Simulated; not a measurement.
Reaction (cleavage of the Ge–Si bond): `CS[SiH2][GeH3]` + `OC(O)F` → `OC(F)[O][GeH3]` + `CS[SiH3]`

Program: an electronic-structure code. Geometries: PBE0-D4/def2-TZVP. ΔE: electronic, gas phase. CCSD(T)/CBS is the MP2 limit (def2-TZVPP, def2-QZVPP) plus CCSD(T) − MP2 in def2-TZVPP, frozen cores. Functionals use def2-TZVPP. B3LYP here is the variant with VWN-RPA as its local correlation; programs differ in this. For Ge outer-core shells are correlated without core-valence functions, which leaves a few kJ/mol of doubt a bond. Scalar relativity is left out up to krypton. One conformer a species, not always the lowest.

Problem. Is it downhill or uphill in electronic energy at CCSD(T)/CBS, and by how much? (An estimate is asked.)

Solution. Computed: Downhill: ΔE = -12.4 kJ/mol.

Problem. What do these levels give: B3LYP-D4, ωB97X-V, MP2/def2-TZVPP, CCSD/def2-TZVPP, SCS-MP2/def2-QZVPP, CCSD/CBS(def2)? (Estimate.)

Solution. The program gave: B3LYP-D4 -14.8, ωB97X-V -19.1, MP2/def2-TZVPP -20.1, CCSD/def2-TZVPP -18.4, SCS-MP2/def2-QZVPP -24.8, CCSD/CBS(def2) -13.7 kJ/mol.

Largest T1 diagnostic among the species: 0.012.

In def2-TZVPP, CCSD(T) changes the Hartree–Fock value by +18.4 kJ/mol (the triples alone add +1.3 kJ/mol) and MP2 changes it by +15.5 kJ/mol.

Wall times of runs on species here (7 to 12 atoms): PBE0-D4/def2-TZVPP single point (4 runs), 1.2 to 3.1 s each; PBE0-D4/def2-TZVP vibrational analysis (3 runs), 39 s to 1.7 min each. They ran on 2 to 4 threads of various Arm Neoverse and Intel Xeon processors. The hosts were shared with other jobs. The program was a development build.
